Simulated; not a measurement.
Reactions of CH5AlClGa, SMILES `[CH3][Al]([Cl])[GaH2]`.

Program: an electronic-structure code. Geometries: PBE0-D4/def2-TZVP. ΔE: electronic, gas phase. CCSD(T)/CBS is the MP2 limit (def2-TZVPP, def2-QZVPP) plus CCSD(T) − MP2 in def2-TZVPP, frozen cores. This one scheme is used for every species. For Br, Ga outer-core shells are correlated without core-valence functions, which leaves a few kJ/mol of doubt a bond. Scalar relativity is left out up to krypton. One conformer a species, not always the lowest.

Problem. Order these by ΔE at CCSD(T)/CBS, lowest first. (An estimate is asked.)
A. `[CH3][Al]([Cl])[GaH2]` + `PP` → `P[PH][GaH2]` + `[CH3][AlH][Cl]`
B. `[CH3][Al]([Cl])[GaH2]` + `F[SiH2]N[SiH3]` → `F[SiH2][N]([SiH3])[GaH2]` + `[CH3][AlH][Cl]`
C. `[CH3][Al]([Cl])[GaH2]` + HBr → `[CH3][Al]([Cl])[Br]` + `[GaH3]`
D. `[CH3][Al]([Cl])[GaH2]` + `CN[SiH3]` → `CN[SiH2][GaH2]` + `[CH3][AlH][Cl]`
E. `[CH3][Al]([Cl])[GaH2]` + `O[SiH3]` → `[SiH3][O][Al]([Cl])[GaH2]` + CH₄
F. `[CH3][Al]([Cl])[GaH2]` + `O=C/C=C\O` → `[CH3][Al-]1([Cl])[O]C=CC=[O+]1` + `[GaH3]`
G. `[CH3][Al]([Cl])[GaH2]` + `C[NH][AlH][NH2]` → `C[NH][Al]([CH3])[Cl]` + `[NH2][AlH][GaH2]`

Solution. F (-2.46 eV), E (-1.78 eV), C (-1.44 eV), B (-0.43 eV), A (-0.30 eV), G (-0.07 eV), D (+0.15 eV).

Largest T1 diagnostic: 0.018, for `O=C/C=C\O`.

Wall times of runs on species here: PBE0-D4/def2-TZVP vibrational analysis (18 runs), 1.7 s to 3.4 min each. They ran on 2 to 4 threads of various AMD EPYC, Arm Neoverse and Intel Xeon processors (where recorded), plus one NVIDIA H100 GPU for 4 of the runs. Some shared hosts and GPUs; development build.
